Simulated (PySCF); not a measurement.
**Predicted spectroscopic data**

PySCF 2.14 calculation with GFN2-xTB geometry and shielding tensors at PBE0/pcSseg-1 (GIAO); fast rotation and ring inversion assumed for equivalent nuclei, no relativistic terms, gas phase, single conformer.

Shifts are taken against calculated references (same method and geometry level): 1H and 13C against TMS. Where no couplings were computed, multiplicities follow the n + 1 count of equivalent neighbours, and m marks all less simple cases (inequivalent or close neighbours, rings, F or P nearby). Shifts are as computed. Against solution values, carbons near 30 ppm lie about +3 ppm off and those near 130 ppm about +5 ppm. Of 1309 compounds with measured shifts, 239 miss one by over three times the rms of a fit or turn the order of signals round; such compounds aren't used in these exercises.

Compound 1 (C$_{3}$H$_{7}$NO$_{2}$Si$_{2}$). 1H NMR (500 MHz, computed): δ 8.14 (s, 1H), 3.91 (s, 3H), 0.76 (s, 3H). 13C{1H} NMR (computed): δ 166.9 (CH), 125.5 (C), 3.6 (CH3). Structure: `InChI=1S/C3H7NO2Si2/c1-8(7,2-4)6-3-5/h3H,1,7H3/t8-/m0/s1`.

Compound 2 (C$_{3}$H$_{7}$NO$_{2}$Si$_{2}$). 1H NMR (500 MHz, computed): δ 5.40 (s, 2H), 5.22 (s, 2H), 2.43 (s, 3H). 13C{1H} NMR (computed): δ 240.1 (C), 195.0 (C), 28.0 (CH3). Structure: `CC1=N[SiH2]O[SiH2]C1=O`.

Time and hardware: of two timed runs behind this (PBE0/pcSseg-1 NMR shielding; inputs of 15 atoms), the shorter took 54 s of wall time and the longer 60 s, on one thread of Arm Neoverse N1. The hosts were shared with other jobs, which can slow a run.
